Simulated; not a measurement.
A nudged elastic band was laid between two geometries of CH₄AlFS (8 atoms, charge 0, multiplicity 1).

Computed with RKS PBE0/6-31G.

```
movable images  : 7
climbing image  : yes
spring          : 5.0 eV/Å²
optimiser       : quadratic models (default)
start path      : IDPP
force threshold : 0.05 eV/Å
iteration limit : 58
end points      : relaxed
```

Initial state:

```xyz
8
Properties=species:S:1:pos:R:3
F -2.099 0.658 -1.347
Al -0.544 1.101 -0.791
C 0.505 -0.155 0.303
S -0.440 -1.756 0.581
H -0.030 2.554 -1.212
H 0.736 0.312 1.268
H 1.455 -0.368 -0.202
H 0.509 -2.402 1.344
```

Final state:

```xyz
8
Properties=species:S:1:pos:R:3
F -2.123 1.735 0.130
Al -0.740 1.054 -0.620
C 0.415 -0.094 0.492
S 0.648 -1.675 -0.521
H -0.528 1.404 -2.160
H -0.088 -0.333 1.434
H 1.392 0.347 0.708
H 1.118 -2.495 0.480
```

(1) What changes between the two ends?

(2) Give the energies along the band, and the barrier.

(3) What is the geometry of the highest image?

The band took 5 iterations and about 110 core-seconds.

## Answers

(1) No bond is made or broken. The dihedral H5–Al2–C3–H6 goes from 59 to -167°.

(2) It converged. The highest image is number 1 of 0 to 8, 0.0 kcal/mol above the first end and 1.0 kcal/mol above the last; the last end lies 1.0 kcal/mol below the first. The top lies less than 8 meV above the higher end, about what the thresholds resolve: that end is a shoulder or a very shallow well. A vibrational analysis at the climbing image gives no mode beyond 40i cm⁻¹: the surface is too flat there to confirm a saddle point. Limits of this set-up: no polarisation functions.

```
image  path coordinate (Å)  energy (kcal/mol)  dihedral H5–Al2–C3–H6 (°)
    0                 0.00                0.0                         59
    1                 0.45                0.0                         75
    2                 0.88                0.0                         90
    3                 1.32               -0.1                        106
    4                 1.75               -0.2                        123
    5                 2.19               -0.4                        141
    6                 2.62               -0.7                        159
    7                 3.06               -0.9                        176
    8                 3.49               -1.0                       -167
```

(3) 
```xyz
8
Properties=species:S:1:pos:R:3
F -2.191 0.756 -1.137
Al -0.560 1.111 -0.766
C 0.485 -0.138 0.343
S -0.353 -1.819 0.430
H 0.014 2.481 -1.353
H 0.598 0.269 1.356
H 1.486 -0.244 -0.091
H 0.613 -2.473 1.163
```

The run took 110 s on 1 thread of Intel(R) Xeon(R) Platinum 8259CL CPU @ 2.50GHz (Skylake/Cascade Lake), on a shared host, peak memory 0.13 GiB.
